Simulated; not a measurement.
Gas-phase electronic energies from the program, PBE0-D4/def2-TZVP geometries. CBS: MP2 limit from def2 TZ/QZ plus the TZ coupled-cluster correction, frozen cores. This one scheme is used for every species. DFT in def2-TZVPP. B3LYP here is the variant with VWN-RPA as its local correlation; programs differ in this. Elements past krypton have def2 core potentials. For I outer-core shells are correlated without core-valence functions, which leaves a few kJ/mol of doubt a bond. One conformer a species, not always the lowest. Close contacts that the SMILES don't draw, and that count in the energies: Al···I 2.94 Å in `C=C(I)[CH2][AlH2]`.

Reaction (ligand exchange at the Al–C bond): `C=C(I)[CH2][AlH2]` + orthosilicic acid → `O[Si](O)(O)[O][AlH2]` + `C=C(C)I`

```tsv
level	ΔE (kJ/mol)
r2SCAN-D4	-142.3
ωB97X-V	-152.3
PBE0	-138.6
B3LYP	-161.2
HF/def2-TZVPP	-189.9
SCS-MP2/def2-TZVPP	-158.5
MP2/def2-QZVPP	-148.0
MP2/CBS(def2)	-146.0
```

(1) What does CCSD(T)/CBS give? (Best estimate.)

Largest T1 diagnostic among the species: 0.012.

Answers

(1) Computed: -149.1 kJ/mol. The listed levels differ from it by 6.8, -3.2, 10.5, -12.1, -40.8, -9.4, 1.1, 3.1 kJ/mol.

The D4 term adds +5.9 kJ/mol with B3LYP and +2.9 kJ/mol with PBE0; it sums over pairs of atoms, weighted by their polarisabilities, and B3LYP, whose exchange is more repulsive, gets the larger term. From PBE to PBE0 (25 % exact exchange), in def2-TZVPP and without D4, ΔE moves by −7.4 kJ/mol.

CCSD(T)/CBS has its own doubt, a few kJ/mol and more with outer-core shells, so smaller differences from it don't rank the levels.

Wall times of runs on species here (9 to 11 atoms): PBE0-D4/def2-TZVPP single point (4 runs), 2.2 to 7 s each; wB97X-V/def2-TZVPP single point (4 runs), 6.5 to 18 s each; PBE0-D4/def2-TZVP relaxation (4 runs), 18 s to 3.8 min each; PBE0-D4/def2-TZVP vibrational analysis (3 runs), 4 to 6 min each. They ran on 2 to 4 threads of AMD EPYC or Arm Neoverse V1 (where recorded). Some hosts were shared, and the program was a development build.
